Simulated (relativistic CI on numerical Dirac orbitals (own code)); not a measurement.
Radial Dirac CI calculation of Hs.

Command:

```sh
python run_levels.py task.json out
```

Input:

```
atom Hs  Z=108  charge=0  electrons=108
nucleus A=269  rms_radius_fm=5.9666
hamiltonian dirac-coulomb  breit=on  qed=off  c_scale=10
orbitals kli  potential=per-configuration
slater_scale 0.5
correlation none
mixing on
grid step=0.0125 r_max=393.8
scf mixing=0.4 start=green max_iterations=150 tolerance=2e-08 node_fill=0.05
configurations
  [Rn] 5f14 6d6 7s2
  [Rn] 5f14 6d7 7s
  [Rn] 5f14 6d8
  [Rn] 5f14 6d5 7s2 7p
  [Rn] 5f14 6d5 7s2 8s
end
```

Output:

```
SCF 1: [Rn] 5f14 6d6 7s2
 iter      energy (Ha)   residual   last orbital (Ha)
    1    -37585.342694   8.77e-01     -0.29928
    2    -37587.582033   3.40e-01     -0.21864
    3    -37587.828520   1.74e-01     -0.21641
    4    -37587.895145   1.18e-02     -0.22508
    5    -37587.893050   4.55e-03     -0.22217
    6    -37587.893449   1.66e-03     -0.22081
    7    -37587.893271   6.99e-04     -0.22035
    8    -37587.893382   4.56e-05     -0.22051
    9    -37587.893371   1.87e-05     -0.22052
   10    -37587.893374   1.06e-06     -0.22052
   11    -37587.893374   2.21e-07     -0.22052
   12    -37587.893374   6.69e-09     -0.22052
SCF 2: [Rn] 5f14 6d7 7s
 iter      energy (Ha)   residual   last orbital (Ha)
    1    -37585.016432   9.78e-01     -0.29928
    2    -37587.707139   3.38e-01     -0.20334
    3    -37587.952342   1.77e-01     -0.19603
    4    -37588.024509   1.82e-02     -0.20019
    5    -37588.021254   4.60e-03     -0.19690
    6    -37588.021640   2.80e-03     -0.19535
    7    -37588.021416   1.38e-04     -0.19468
    8    -37588.021493   1.94e-04     -0.19471
    9    -37588.021475   3.53e-05     -0.19469
   10    -37588.021471   2.41e-06     -0.19468
   11    -37588.021471   3.47e-07     -0.19468
   12    -37588.021471   1.47e-08     -0.19468
SCF 3: [Rn] 5f14 6d8
 iter      energy (Ha)   residual   last orbital (Ha)
    1    -37584.545788   1.04e+00     -0.70642
    2    -37587.754295   3.37e-01     -0.29132
    3    -37588.006886   1.77e-01     -0.26212
    4    -37588.081326   2.78e-02     -0.29152
    5    -37588.075930   7.41e-03     -0.28432
    6    -37588.076931   3.92e-03     -0.28824
    7    -37588.076645   6.54e-04     -0.28566
    8    -37588.076671   3.99e-04     -0.28582
    9    -37588.076721   4.89e-05     -0.28609
   10    -37588.076716   1.30e-06     -0.28606
   11    -37588.076716   1.94e-07     -0.28606
   12    -37588.076716   5.80e-09     -0.28606
SCF 4: [Rn] 5f14 6d5 7s2 7p
 iter      energy (Ha)   residual   last orbital (Ha)
    1    -37585.526362   7.31e-01     -0.15444
    2    -37587.309863   3.41e-01     -0.14237
    3    -37587.561342   1.70e-01     -0.15466
    4    -37587.622343   9.87e-03     -0.17085
    5    -37587.620731   4.10e-03     -0.16912
    6    -37587.621504   1.36e-03     -0.16901
    7    -37587.621291   8.07e-04     -0.16891
    8    -37587.621425   5.76e-05     -0.16900
    9    -37587.621415   7.66e-06     -0.16900
   10    -37587.621416   5.03e-07     -0.16900
   11    -37587.621416   3.55e-08     -0.16900
   12    -37587.621416   8.95e-09     -0.16900
SCF 5: [Rn] 5f14 6d5 7s2 8s
 iter      energy (Ha)   residual   last orbital (Ha)
    1    -37585.479785   7.06e-01     -0.08305
    2    -37587.219779   3.41e-01     -0.07817
    3    -37587.476531   1.66e-01     -0.07849
    4    -37587.535646   1.24e-02     -0.07940
    5    -37587.533504   4.04e-03     -0.07914
    6    -37587.534400   1.88e-03     -0.07912
    7    -37587.534136   3.94e-04     -0.07911
    8    -37587.534228   9.47e-05     -0.07911
    9    -37587.534213   3.73e-06     -0.07911
   10    -37587.534213   3.16e-07     -0.07911
   11    -37587.534213   2.25e-08     -0.07911
   12    -37587.534213   1.08e-08     -0.07911
orbital energies (Ha): 5f5/2 -2.2674  5f7/2 -2.2656  6s -2.3965  6p1/2 -1.5740  6p3/2 -1.5681  6d3/2 -0.3550  6d5/2 -0.3542  7s -0.2205
configuration averages (Ha): Dirac-Coulomb, Breit, QED
  6d6 7s2                     -37587.893374    0.556374    0.000000
  6d7 7s                      -37588.021471    0.556367    0.000000
  6d8                         -37588.076716    0.556361    0.000000
  6d5 7s2 7p                  -37587.621416    0.556382    0.000000
  6d5 7s2 8s                  -37587.534213    0.556380    0.000000
levels: no., configuration, term, J, E (cm-1), weight
   1 6d8                    3F   4                0.0  0.99
   2 6d8                    3F   3               98.8  0.99
   3 6d8                    3F   2              171.0  0.99
   4 6d8                    1D   2             3706.8  0.81
   5 6d8                    3P   2             3913.1  0.77
   6 6d8                    3P   1             3932.8  0.91
   7 6d8                    3P   0             3956.8  0.91
   8 6d8                    1G   4             6023.7  0.94
   9 6d7 7s                 5F   5             7086.0  1.00
  10 6d7 7s                 5F   4             7157.0  1.00
  11 6d7 7s                 5F   3             7213.3  1.00
  12 6d7 7s                 5F   2             7255.3  1.00
  13 6d7 7s                 5F   1             7283.1  1.00
  14 6d7 7s                 3F   4            11751.0  0.99
lowest total energy -37587.535914 Ha
end: converged
```

Against the reference input this run has: QED terms off, speed of light × 10, Slater scale 0.5. The reference run ends at -42719.106675 Ha with Breit and QED terms. With a changed speed of light or nuclear radius the levels are not those of the real ion, and the QED model is not rescaled.

With so few configurations and no correlation, terms lie too far apart (by 10 to 50 % or more near neutrality), their order can be wrong, and levels of other configurations are missing. Terms and fine structure of an open d or f shell near neutrality can be off by tens of per cent either way.
